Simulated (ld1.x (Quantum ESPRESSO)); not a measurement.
# Logarithmic derivatives: Pu, PAW

| Item | Value |
| --- | --- |
| Element | Pu (Z = 94) |
| Generator | ld1.x (Quantum ESPRESSO) 7.5 |
| Type | PAW |
| Functional | LDA (PZ) |
| Relativity | scalar-relativistic |
| Frozen core | [Xe] 4f14 |
| Valence charge | 26 |
| Reference configuration | 5d10 5f5 6s2 6p6 6d0 7s0 7p0 (charge +3) |
| Partial waves | 6s (bound): rcut 1.80, rcutus 2.45 bohr; 7s (bound, empty): rcut 1.80, rcutus 2.45 bohr; 6p (bound): rcut 3.05, rcutus 3.45 bohr; 7p (bound, empty): rcut 3.05, rcutus 3.45 bohr; 5d (bound): rcut 1.65, rcutus 1.75 bohr; 6d (bound, empty): rcut 1.65, rcutus 1.75 bohr; 5f (bound): rcut 1.05, rcutus 1.35 bohr; 5f channel at -1.75 Ry: rcut 1.05, rcutus 1.35 bohr |
| Local potential | all-electron potential smoothed inside 3.00 bohr (lloc = -1) |
| Core correction | Bessel-smoothed model core, default radius (core density twice the valence density) |
| Augmentation charge | PSQ, inside the norm-conserving radii |

The phase is arctan(r·u′/u) with u = r·R(r), unwrapped; energies in Ry, scanned from -12 to 5 Ry. A pole is an energy at which the radial function vanishes at the test radius. The pseudo phase is shifted by a multiple of π to meet the all-electron one at the reference energy, and phase errors are pseudo minus all-electron; the curves can meet again beyond the range given. Levels narrower than the energy grid can be missing from the lists of poles. n/a: not evaluated, since a narrow level or a reset projector energy made the automatic matching unsafe.

For each channel, where are the poles, and over which energies does the pseudopotential scatter like the atom?

| channel | radius (bohr) | reference energy (Ry) | poles, all-electron | poles, pseudo | unbroken range about the reference energy with phases within 0.05 rad | phase error 1 Ry above the reference energy (rad) |
| --- | --- | --- | --- | --- | --- | --- |
| p | 3.76 | -1.19 | -3.49, 0.20 | -3.49, -0.13, 2.52 | below -0.2 | -0.054 |
| d | 3.76 | -1.69 | -1.45, 2.02 | -1.45, 2.54 | below -0.4 | +0.015 |
| f | 3.76 | -2.10 | 0.69, 4.70 | 0.70 | n/a | n/a |

The ghost test of this file was not conclusive. Its overlap operator is not positive definite in a basis up to 400 Ry (lowest eigenvalue s -0.36), so the file is unfit for use: the generalised eigenproblem breaks down once the basis is large enough, and its test numbers describe a broken file.

Phases in the f channel:

```
E (Ry)  all-electron  pseudo
-12.00         1.491   1.491
-11.76         1.490   1.490
-11.52         1.489   1.489
-11.28         1.488   1.488
-11.04         1.487   1.487
-10.80         1.486   1.486
-10.56         1.485   1.485
-10.32         1.484   1.484
-10.08         1.483   1.483
 -9.84         1.482   1.482
 -9.60         1.480   1.480
 -9.36         1.479   1.479
 -9.12         1.478   1.478
 -8.88         1.476   1.476
 -8.64         1.475   1.475
 -8.40         1.474   1.474
 -8.16         1.472   1.472
 -7.92         1.470   1.470
 -7.68         1.468   1.468
 -7.44         1.466   1.466
 -7.20         1.465   1.465
 -6.96         1.462   1.462
 -6.72         1.460   1.460
 -6.48         1.458   1.458
 -6.24         1.455   1.455
 -6.00         1.453   1.453
 -5.76         1.450   1.450
 -5.52         1.446   1.446
 -5.28         1.443   1.443
 -5.04         1.439   1.439
 -4.80         1.435   1.435
 -4.56         1.431   1.431
 -4.32         1.426   1.426
 -4.08         1.420   1.420
 -3.84         1.414   1.414
 -3.60         1.407   1.407
 -3.36         1.399   1.399
 -3.12         1.389   1.389
 -2.88         1.377   1.377
 -2.64         1.361   1.361
 -2.40         1.336   1.336
 -2.16         1.205   1.205
 -1.92        -1.793  -1.793
 -1.68        -1.843  -1.843
 -1.44        -1.894  -1.894
 -1.20        -1.970  -1.970
 -0.96        -2.107  -2.107
 -0.72        -2.428  -2.427
 -0.48        -3.299  -3.295
 -0.24        -4.141  -4.137
  0.00        -4.448  -4.446
  0.24        -4.584  -4.582
  0.48        -4.663  -4.661
  0.72        -4.719  -4.716
  0.96        -4.765  -4.761
  1.20        -4.809  -4.804
  1.44        -4.859  -4.850
  1.68        -4.924  -4.907
  1.92        -5.027  -4.993
  2.16        -5.242  -5.151
  2.40        -5.891  -5.554
  2.64        -7.024  -6.608
  2.88        -7.454  -7.305
  3.12        -7.611  -7.539
  3.36        -7.692  -7.646
  3.60        -7.741  -7.708
  3.84        -7.776  -7.749
  4.08        -7.803  -7.779
  4.32        -7.825  -7.802
  4.56        -7.844  -7.822
  4.80        -7.861  -7.838
```

The run behind this took 1.3 s of wall time on one thread (processor not recorded).
